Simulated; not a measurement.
Reaction (formal exchange of groups at the Si–O bond): `O[SiH](O)O[SiH2]F` + `C=CCBr` → `O[SiH2]O[SiH2]F` + `O/C=C\CBr`

Computed with an electronic-structure code on PBE0-D4/def2-TZVP structures; ΔE is electronic, products minus reactants. CBS: MP2 limit from def2 TZ/QZ plus the TZ coupled-cluster correction, frozen cores. Functionals use def2-TZVPP. B3LYP here is the variant with VWN-RPA as its local correlation; programs differ in this. For Br outer-core shells are correlated without core-valence functions, which leaves a few kJ/mol of doubt a bond. Scalar relativity is left out up to krypton. One conformer a species, not always the lowest.

| level | ΔE (kJ/mol) | difference from CCSD(T)/CBS |
| --- | --- | --- |
| PBE-D4 | 160.6 | -26.5 |
| r2SCAN-D4 | 175.7 | -11.4 |
| B3LYP-D4 | 175.4 | -11.7 |
| ωB97X-V | 175.0 | -12.1 |
| B2PLYP | 180.5 | -6.6 |
| PBE | 159.7 | -27.4 |
| PBE0 | 169.0 | -18.1 |
| B3LYP | 173.7 | -13.4 |
| MP2/def2-TZVPP | 188.2 | 1.1 |
| SCS-MP2/def2-TZVPP | 185.9 | -1.2 |
| CCSD(T)/def2-TZVPP | 184.2 | -2.9 |
| HF/def2-QZVPP | 191.7 | 4.6 |
| SCS-MP2/def2-QZVPP | 188.1 | 1.0 |
| HF/CBS(def2) | 191.8 | 4.7 |
| MP2/CBS(def2) | 191.2 | 4.1 |
| CCSD/CBS(def2) | 189.7 | 2.6 |
| CCSD(T)/CBS | 187.1 | 0 |

Largest T1 diagnostic among the species: 0.012.

From PBE to PBE0 (25 % exact exchange), in def2-TZVPP and without D4, ΔE moves by +9.4 kJ/mol.

CCSD(T)/CBS has its own doubt, a few kJ/mol and more with outer-core shells, so smaller differences from it don't rank the levels.

Wall times of runs on species here (9 to 11 atoms): PBE-D4/def2-TZVPP single point (4 runs), 1.4 to 2.6 s each; B3LYP-D4/def2-TZVPP single point (4 runs), 2.3 to 5.5 s each; MP2/def2-QZVPP single point (4 runs), 13 to 27 s each; CCSD(T)/def2-TZVPP single point (4 runs), 47 s to 16 min each. They ran on 4 threads of Arm Neoverse V1 or Intel Xeon Platinum 8488C (where recorded). Some hosts were shared, so the times are rough. The program was a development build.
